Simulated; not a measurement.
H4Al2F4N2, triplet, geometry from GFN2-xTB of the parent state (such geometries of metal compounds can be far from the true shape) (a higher spin typed on purpose: for a closed-shell molecule this is an excited state); HF/STO-3G.

Here is a job for the program.
Input:
```yaml
crystal:
  periodic: [false, false, false]
  atoms:
    - {symbol: Al, position_ang: [1.33960302, -0.03754370, -0.02290209]}
    - {symbol: Al, position_ang: [-1.33960302, 0.03754370, 0.02290209]}
    - {symbol: N, position_ang: [0.03897850, 1.40301869, -0.02003304]}
    - {symbol: H, position_ang: [0.04165688, 2.00172129, -0.84482882]}
    - {symbol: H, position_ang: [0.07019173, 2.02423356, 0.78734413]}
    - {symbol: F, position_ang: [2.12685349, -0.03881342, 1.41993496]}
    - {symbol: F, position_ang: [2.07594863, -0.07897428, -1.49178681]}
    - {symbol: N, position_ang: [-0.03897850, -1.40301869, 0.02003304]}
    - {symbol: H, position_ang: [-0.07019173, -2.02423356, -0.78734413]}
    - {symbol: H, position_ang: [-0.04165688, -2.00172129, 0.84482882]}
    - {symbol: F, position_ang: [-2.07594863, 0.07897428, 1.49178681]}
    - {symbol: F, position_ang: [-2.12685349, 0.03881342, -1.41993496]}
basis:
  gaussian:
    orbitals: STO-3G
hamiltonian:
  xc: hf
magnetization: {spin_polarized: false, initial_magnetization: 2}
```

Q: Write the output that the program gives for this input, abridged.

A: 
```
Functional definition: HF
675 factors; integrals over basis functions are off by at most 5.9e-5 eV
mean field evaluation 1: about -26656.7624 eV, gradient 3.5e1 eV
mean field evaluation 2: about -26656.9575 eV, gradient 3.5e1 eV
mean field evaluation 4: about -26662.7540 eV, gradient 1.1e1 eV
mean field evaluation 8: about -26663.2951 eV, gradient 1.0e-1 eV
mean field evaluation 16: about -26664.5698 eV, gradient 4.4e0 eV
mean field evaluation 32: about -26667.6842 eV, gradient 1.2e-6 eV
mean field evaluation 64: about -26665.3469 eV, gradient 8.8e-3 eV
mean field evaluation 96: about -26667.0976 eV, gradient 1.9e0 eV
mean field evaluation 128: about -26666.7327 eV, gradient 2.9e0 eV
mean field evaluation 160: about -26659.6734 eV, gradient 3.0e0 eV
mean field evaluation 192: about -26665.7754 eV, gradient 4.2e0 eV
mean field -26667.68421038 eV, -980.0193187259 hartree, gradient 1.2e-6 eV, S^2 2.000000; 6 other end points of the search recorded, 0 dependent functions left out
reference -26667.68421038 eV, -980.0193187259 hartree; 41, 39 occupied and 11, 13 virtual orbitals, 675 factors
Total energy: -26667.68421038 eV, -980.0193187259 hartree
```
